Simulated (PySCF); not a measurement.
**Atomic charges by several schemes**

Compound: C₈H₁₆P (charge +1).
Atom-mapped SMILES: `[CH3:1][CH2:2][P@H+:3]([CH3:4])[C:5]1=[CH:6][CH2:7][CH2:8][CH2:9]1` (hydrogens: H10, H11, H12 on C1; H13, H14 on C2; H15 on P3; H16, H17, H18 on C4; H19 on C6; H20, H21 on C7; H22, H23 on C8; H24, H25 on C9)

Cartesian coordinates in Å at the GFN2-xTB level; atoms count from 1:
```
atom  x, y, z in Å
C1    -2.4545    1.2381   -0.2299
C2    -2.2924   -0.0547    0.5653
P3    -0.9328   -1.0589   -0.1090
C4    -0.7733   -2.5978    0.8274
C5     0.5958   -0.1496   -0.1676
C6     1.2615    0.1759   -1.2783
C7     2.5039    0.9325   -0.9679
C8     2.3649    1.2851    0.5247
C9     1.2973    0.3253    1.0811
H10   -3.2736    1.8238    0.1787
H11   -1.5495    1.8407   -0.1845
H12   -2.6761    1.0282   -1.2747
H13   -3.2064   -0.6552    0.5324
H14   -2.0675    0.1549    1.6163
H15   -1.2591   -1.3798   -1.4105
H16   -0.5342   -2.3651    1.8661
H17   -1.7100   -3.1537    0.7933
H18    0.0260   -3.2062    0.4042
H19    0.9753   -0.0753   -2.2863
H20    3.3713    0.2952   -1.1584
H21    2.6117    1.8144   -1.5989
H22    2.0241    2.3148    0.6259
H23    3.3082    1.1911    1.0554
H24    1.7550   -0.5203    1.6013
H25    0.6235    0.8209    1.7816
```

Density: PBE0/pcSseg-1 (PySCF); schemes: Mulliken, IAO, Hirshfeld and ESP-fitted. One conformer (not necessarily the lowest) at the GFN2-xTB geometry, without solvent, vibrations or thermal averaging.

**Question.** Give the atomic charges in each scheme.

**Answer.** In e; atoms taken as equivalent share a row and are averaged (×n: the atom named and its like, n in all):

| atom | environment | Mulliken | IAO | Hirshfeld | ESP-fitted |
| --- | --- | --- | --- | --- | --- |
| C1 | methyl carbon | -0.275 | -0.423 | -0.101 | -0.319 |
| C2 | sp3 carbon bound to phosphorus | -0.457 | -0.460 | -0.077 | -0.075 |
| P3 | phosphonium phosphorus | +0.595 | +1.075 | +0.466 | +0.375 |
| C4 | sp3 carbon bound to phosphorus | -0.449 | -0.641 | -0.121 | -0.595 |
| C5 | fully substituted alkene carbon | -0.530 | -0.277 | -0.051 | -0.067 |
| C6 | alkene CH carbon | -0.022 | -0.075 | +0.013 | -0.171 |
| C7 | allylic carbon | -0.177 | -0.272 | -0.052 | +0.082 |
| C8 | ring CH2 carbon | -0.221 | -0.257 | -0.050 | -0.244 |
| C9 | allylic carbon | -0.122 | -0.270 | -0.063 | +0.043 |
| H10/H11/H12 | methyl hydrogen | +0.154 | +0.165 | +0.058 | +0.119 |
| H13 | methylene hydrogen | +0.199 | +0.183 | +0.075 | +0.119 |
| H14 | methylene hydrogen | +0.194 | +0.179 | +0.071 | +0.111 |
| H15 | P–H hydrogen | +0.136 | +0.016 | +0.050 | +0.121 |
| H16/H17/H18 | methyl hydrogen | +0.197 | +0.197 | +0.082 | +0.222 |
| H19 | vinylic hydrogen | +0.114 | +0.173 | +0.073 | +0.147 |
| H20 | methylene hydrogen | +0.172 | +0.172 | +0.065 | +0.069 |
| H21 | methylene hydrogen | +0.169 | +0.172 | +0.067 | +0.063 |
| H22 | methylene hydrogen | +0.151 | +0.154 | +0.053 | +0.103 |
| H23 | methylene hydrogen | +0.155 | +0.165 | +0.061 | +0.102 |
| H24 | methylene hydrogen | +0.163 | +0.154 | +0.051 | +0.062 |
| H25 | methylene hydrogen | +0.150 | +0.149 | +0.050 | +0.051 |

Mean size of the charges over all atoms: IAO 0.254 e, Mulliken 0.220 e, ESP-fitted 0.158 e, Hirshfeld 0.081 e. Each set sums to the total charge, 1, to within 0.001 e. The ESP scheme fits charges at the nuclei, held to the total charge, to the electrostatic potential on points at 1.4 to 2.0 times the van der Waals radii.

Some averages cover members that differ in this geometry: H10/H11/H12, ESP-fitted +0.103 to +0.145; H10/H11/H12, Mulliken +0.141 to +0.171; H10/H11/H12, IAO +0.156 to +0.182 e.

Lowest charge. The schemes don't all agree: Mulliken C5 (-0.530); IAO C4 (-0.641); Hirshfeld C4 (-0.121); ESP-fitted C4 (-0.595).

Highest charge. All schemes agree: Mulliken P3 (+0.595); IAO P3 (+1.075); Hirshfeld P3 (+0.466); ESP-fitted P3 (+0.375).

**Question.** How closely do the schemes follow one another over all atoms?

**Answer.** Correlation coefficient and root-mean-square difference: IAO with Hirshfeld 0.97, 0.224 e; Mulliken with IAO 0.93, 0.128 e; Mulliken with Hirshfeld 0.85, 0.173 e; IAO with ESP-fitted 0.82, 0.200 e; Mulliken with ESP-fitted 0.79, 0.157 e; Hirshfeld with ESP-fitted 0.74, 0.137 e.

**Question.** Sum the charges by element, for elements with more than one atom.

**Answer.** 
```json
{"element": "C", "atoms": "8", "Mulliken": "-2.252", "IAO": "-2.676", "Hirshfeld": "-0.503", "ESP-fitted": "-1.346"}
{"element": "H", "atoms": "16", "Mulliken": "+2.657", "IAO": "+2.601", "Hirshfeld": "+1.036", "ESP-fitted": "+1.971"}
```

Cost: the PBE0/pcSseg-1 NMR shielding run behind this (25 atoms in its input) took 2.9 min on one thread (processor not recorded).
